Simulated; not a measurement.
Values are calculated unless marked as measured or tabulated.
The astatine ion At2+, configuration [Hg] 6p3 (the NIST ground configuration).

Code: a radial shooting solver on a logarithmic mesh with Libxc functionals. Model: Dirac Kohn-Sham, PBEsol, spin-unpolarised, spherical densities, point nucleus; open shells are shared between the two j in proportion to 2j + 1; speed of light set to 171.295 atomic units (1.25 times the physical value, a model run).

Energy parts (hartree):
| part | energy |
|---|---|
| total | -22238.2176 |
| kinetic | 24452.7766 |
| electron-nucleus | -54857.9367 |
| Hartree | 8563.1320 |
| exchange-correlation | -396.1894 |

Orbitals (lengths in bohr, moments of r in powers of bohr; r(max) is where P^2 peaks):
orbital	occ.	eigenvalue (hartree)	r(max)	small-component weight
1s1/2	2	-3356.690	0.01027	6.50e-02
2s1/2	2	-593.5312	0.05820	1.48e-02
2p1/2	2	-571.5116	0.04350	1.49e-02
2p3/2	4	-516.6397	0.04841	1.37e-02
3s1/2	2	-145.0662	0.1615	5.05e-03
3p1/2	2	-134.8497	0.1508	5.01e-03
3p3/2	4	-122.5594	0.1606	4.67e-03
3d3/2	4	-104.9511	0.1248	4.61e-03
3d5/2	6	-102.0767	0.1276	4.51e-03
4s1/2	2	-34.43127	0.3595	1.75e-03
4p1/2	2	-29.91874	0.3568	1.69e-03
4p3/2	4	-26.86685	0.3765	1.56e-03
4d3/2	4	-19.14177	0.3662	1.43e-03
4d5/2	6	-18.50676	0.3724	1.40e-03
4f5/2	6	-8.25858	0.3243	1.17e-03
4f7/2	8	-8.10189	0.3271	1.16e-03
5s1/2	2	-6.93792	0.7690	4.99e-04
5p1/2	2	-5.33249	0.8015	4.45e-04
5p3/2	4	-4.70946	0.8468	4.02e-04
5d3/2	4	-2.27162	0.9527	2.85e-04
5d5/2	6	-2.17833	0.9701	2.75e-04
6s1/2	2	-1.28596	1.771	9.63e-05
6p1/2	1	-0.90398	2.004	7.15e-05
6p3/2	2	-0.82413	2.135	6.33e-05

The highest occupied level is 6p3/2 at -22.426 eV. The density falls to 0.001 e/bohr^3 at r = 4.06 bohr.

Timing: the run behind this took 0.19 s (wall time) on one thread (processor not recorded).
